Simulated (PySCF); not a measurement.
**A search over the determinants of GaAt**

Unrestricted PBE0; PySCF, scalar-relativistic core potentials, basis sets Ga def2-SVP, At def2-SVP with ECP60. Outer shells of the fragments: Ga 3d10 4s2 4p1; At 5d10 6s2 6p5.

Followed along the bond (rough minima from three points):

| 2Ms+1 | unpaired | ⟨S²⟩ at the start | R at minimum (Å) | Te (eV) |
| --- | --- | --- | --- | --- |
| 1 | none | 0.00 | 2.68 | 0.00 |
| 3 | σ ↑, π ↑ | 2.01 | 2.67 | 2.93 |

Solutions found at the starting distance of 2.630 Å, counted from the lowest of them; the search is not exhaustive and high or unbound solutions are not listed, so other states can lie among these:

```csv
2Ms+1,unpaired,term,E (eV),⟨S²⟩,⟨Lz²⟩,μ (D)
1,none,¹Σ⁺,0.00,0.00,0.00,-1.96
3,"σ ↑, π ↑",³Π,2.92,2.01,1.00,-0.40
1,"σ ↓, π ↑",mixed,3.32,1.01,1.01,0.12
3,π ↑↑,mixed,4.12,2.01,2.01,3.58
3,π ↑↑,mixed,4.29,2.01,2.01,3.56
3,σ ↑↑,³Σ⁺,4.81,2.00,0.00,-0.31
3,"σ ↑, π ↑",³Π,5.98,2.00,1.00,3.21
```

A term symbol is given only where ⟨S²⟩ and ⟨Lz²⟩ are close to those of a pure state; real π, δ and φ orbitals otherwise mix terms. A positive dipole means Ga(−)At(+).

Spin–orbit coupling is left out, which matters for elements this heavy, above all for dissociation energies. Counting both spins, an empty level lies below a filled one in some of these solutions, because spin and occupation are held.

Timing: the PySCF run behind this (2 atoms in its input) needed 8.6 s of wall time on one thread of Intel Xeon Platinum 8259CL (Skylake/Cascade Lake). The host was shared with other jobs.
